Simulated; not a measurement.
`C/C=C/Br` at its PBE0-D4/def2-TZVP geometry, where that method's forces vanish. Total charge 0; spin multiplicity 1.

```xyz
9

C     0.7261   -0.2556   -0.9390
C    -0.4406   -0.2285   -0.0126
C    -0.4696    0.4887    1.0974
Br   -1.9435    0.5226    2.2678
H     0.4349    0.0797   -1.9390
H     1.1129   -1.2737   -1.0455
H     1.5372    0.3836   -0.5862
H    -1.3041   -0.8335   -0.2748
H     0.3465    1.1167    1.4318
```

Q: What forces (eV/Å) does ωB97M-V/def2-TZVPP give on these atoms? (An estimate is asked.)

A: The calculation gave: 
```
C1   0.218 -0.030 -0.211
C2  -0.209  0.019  0.189
C3   0.176  0.010 -0.115
Br4 -0.122 -0.014  0.071
H5   0.028 -0.025  0.096
H6  -0.033  0.097  0.016
H7  -0.065 -0.046 -0.020
H8   0.059  0.053  0.034
H9  -0.052 -0.064 -0.061
```

Wall times of runs on this molecule (9 atoms): PBE0-D4/def2-TZVPP single point, 2.1 s; PBE0-D4/def2-TZVP vibrational analysis, 90 s. They ran on 4 threads of Arm Neoverse V1. The hosts were shared, so the times are rough. The program was a development build.
